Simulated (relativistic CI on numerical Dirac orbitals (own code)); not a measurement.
**Calculated levels, At51+**

Computed by Dirac-Coulomb-Breit CI, separate exchange-only KLI orbitals for each configuration, QED by a radiative potential, unscaled Slater integrals (own radial code, finite nucleus).

CI space (outside the closed core [Ar] 3d10): 4s2 4p4, 4s 4p5, 4s2 4p3 4d, 4p6, 4s2 4p3 4f, 4s 4p4 4d, 4s 4p4 4f, 4p5 4d, 4s2 4p2 4d 4f, 4s 4p3 4d2, 4p5 4f, 4s 4p3 4f2, 4p4 4d 4f, 4s2 4p3 5s, 4p5 5s, 4s2 4p3 5p, 4s2 4p2 4f 5s, 4s 4p3 4d 5s, 4s2 4p3 5d, 4s 4p4 5s, 4s2 4p3 5f, 4s 4p4 5p, 4s2 4p3 5g, 4p4 4f 5s, 4s 4p4 5d, 4s 4p4 5f, 4s2 4p3 6s, 4s2 4p2 4d2, 4s2 4p 4d3, 4s2 4p 4d2 4f, 4s 4p2 4d3, 4s 4p2 4d2 4f, 4s2 4p 4d2 5s, 4s2 4p2 4f2, 4s2 4p 4d 4f2, 4s2 4p 4f3, 4s 4p2 4d 4f2, 4s 4p2 4f3, 4s2 4p 4f2 5s, 4s2 4p2 5s2, 4s2 4p 4d 5s2, 4s2 4p 4f 5s2, 4s 4p2 4d 5s2, 4s 4p2 4f 5s2. Double excitations out of closed p, d and f shells are left out; levels of such configurations are missing from the list, as are those of other unlisted configurations, and high levels can miss mixing partners. These lack a partner that the ground configuration has and come out too high: 4s2 4p3 5p, 4s2 4p3 5d, 4s 4p4 5s, 4s2 4p3 5f, 4s 4p4 5p.

The lowest level is 4s2 4p4 3P_2, with 68 % of that term; Hund's rules for 4s2 4p4 give 3P with J = 2, in agreement.

```
No.      Configuration  Term  J   E (eV)   %  Next component (%)
  1            4s2 4p4    3P  2    0.000  68               31 1D
  2            4s2 4p4    1S  0   11.088  64               35 3P
  3        4p3(2P°) 4d   3D°  2  192.745  32              30 3F°
  4            4s2 4p4    3P  1  196.341  99                    
  5        4p3(2P°) 4d   3P°  0  196.469  62              26 5D°
  6        4p3(2P°) 4d   3D°  1  197.197  32              28 3P°
  7        4p3(2P°) 4d   3F°  3  197.766  28              21 3G°
  8            4s2 4p4    1D  2  201.806  68               31 3P
  9        4p3(2P°) 4d   3F°  4  236.354  50              26 5D°
 10        4p3(2D°) 4d   3D°  2  240.652  33              29 3P°
 11        4p3(2P°) 4d   3D°  3  254.349  41              20 1F°
 12        4p3(4S°) 4d   3D°  1  259.065  35              30 3P°
 13             4s 4p5   3P°  2  329.155  90    3 4s2 4p3 4d 3D°
 14             4s 4p5   1P°  1  344.706  50              35 3P°
 15        4p3(2D°) 4d   3F°  2  383.411  44              29 5D°
 16        4p3(2D°) 4d   3D°  1  383.533  45              41 5D°
 17        4p3(4S°) 4d   5D°  0  384.177  53              25 1S°
 18        4p3(2D°) 4d   3G°  3  388.249  33              30 3F°
 19    4p2(1S) 4d2(3F)    3F  2  391.904  39               23 5G
 20        4p3(2D°) 4d   3G°  4  393.180  50              37 1G°
 21        4p3(2P°) 4d   3F°  2  400.153  66              22 1D°
 22            4s2 4p4    3P  0  402.451  63               35 1S
 23    4p2(3P) 4d2(1S)    3P  0  403.794  57               28 5D
 24        4p3(2D°) 4d   3D°  3  411.486  43              23 1F°
 25        4p3(2D°) 4d   3P°  2  413.125  34              28 3D°
 26        4p3(2D°) 4d   3S°  1  414.851  37              33 3P°
 27        4p3(2P°) 4d   3D°  1  423.779  44              35 1P°
 28        4p3(2D°) 4d   3D°  3  425.160  53              24 5D°
 29        4p3(4S°) 4d   5D°  4  425.386  52              21 3G°
 30        4p3(2D°) 4d   3F°  4  432.632  70              27 1G°
 31        4p3(4S°) 4d   3D°  1  434.583  41              26 1P°
 32        4p3(2D°) 4d   3G°  5  434.638  99                    
 33        4p3(2D°) 4d   1S°  0  435.328  51              45 3P°
 34    4p2(1S) 4d2(3F)    3F  3  439.043  30               21 5G
 35    4p2(1S) 4d2(1G)    1G  4  442.698  21               19 3F
 36    4p2(1S) 4d2(3P)    3P  2  444.111  21               18 3F
 37        4p3(2P°) 4d   3D°  2  444.406  43              40 3P°
 38    4p2(1S) 4d2(3P)    3P  1  447.029  36               33 5D
 39        4p3(2P°) 4d   1F°  3  448.534  36              33 3F°
 40        4p3(4S°) 4d   3D°  2  453.903  45              20 1D°
 41        4p3(2D°) 4d   3S°  1  455.414  36              30 1P°
 42        4p3(2D°) 4d   1F°  3  460.001  46              23 3D°
 43        4p3(2D°) 4d   3P°  2  462.081  42              36 1D°
 44        4p3(2D°) 4f    3G  3  462.530  30               29 3F
 45        4p3(2P°) 4f    3F  2  466.998  35               22 3D
 46        4p3(2P°) 4f    3D  1  469.360  54               25 5F
 47        4p3(2P°) 4f    3F  4  470.535  26               25 3G
 48        4p3(4S°) 4f    3F  4  478.558  19   17 4s2 4p2 4d2 3F
 49        4p3(2P°) 4f    3D  3  479.185  32               31 3F
 50        4p3(2P°) 4f    3G  5  479.665  49               25 5F
 51        4p3(2P°) 4f    3D  2  486.247  20               19 1D
 52    4p2(3P) 4d2(1D)    3F  2  501.500  16               13 3D
 53         4s2 4p3 4f    3F  4  501.767  14   13 4s2 4p2 4d2 3F
 54    4p2(3P) 4d2(1S)    3P  0  508.322  59               20 1S
 55  4s 4p4(3P)<4P> 4d    5D  2  512.782  36               23 3D
 56  4s 4p4(3P)<4P> 4d    5P  1  515.301  36               22 5D
 57  4s 4p4(3P)<4P> 4d    5D  3  518.051  38               18 3D
 58  4s 4p4(3P)<4P> 4d    3F  4  525.445  33               26 5F
 59             4s 4p5   3P°  0  528.721  86    6 4s2 4p3 4d 3P°
 60  4s 4p4(1S)<2S> 4d    3D  1  532.326  58               13 5P
 61  4s 4p4(3P)<2P> 4d    3P  0  537.867  64               19 5D
 62  4s 4p4(1S)<2S> 4d    3D  2  541.210  43               18 1D
 63             4s 4p5   3P°  1  542.483  53              37 1P°
 64  4s 4p4(1S)<2S> 4d    3D  1  544.931  37               18 5F
 65  4s 4p4(1D)<2D> 4d    3G  3  544.954  30               26 3F
 66  4s 4p4(3P)<2P> 4d    3D  2  545.707  27               24 3F
 67  4s 4p4(3P)<4P> 4d    5F  5  554.738  68               28 3G
 68  4s 4p4(3P)<4P> 4d    3F  4  557.449  44               38 5D
 69  4s 4p4(3P)<4P> 4d    3P  0  571.117  57               27 1S
 70  4s 4p4(3P)<4P> 4d    3P  1  572.221  43               16 1P
```

Energies count from the lowest computed level; ° marks odd parity. Percentages are summed over parent terms; the parents shown are those of the largest component, closed shells are left out there, and <> holds an intermediate term.

The mean weight of the leading LS term, summed over parents, in these 70 levels is 46 %, and that of the leading jj configuration (from the same eigenvectors) 91 %, so jj coupling describes them better and the LS labels are nominal.

At this charge energies of transitions that change n are usually good to better than 1 %, and those within a shell (Δn = 0) to a few per cent.

LS names give the leading component of a level, which can be under half, so a name can repeat, a term be missing and a line seem to break the LS rules.

Run time: the run behind this took 25 s of wall time on one thread of Arm Neoverse V1. The host was shared with other jobs, which can slow a run.
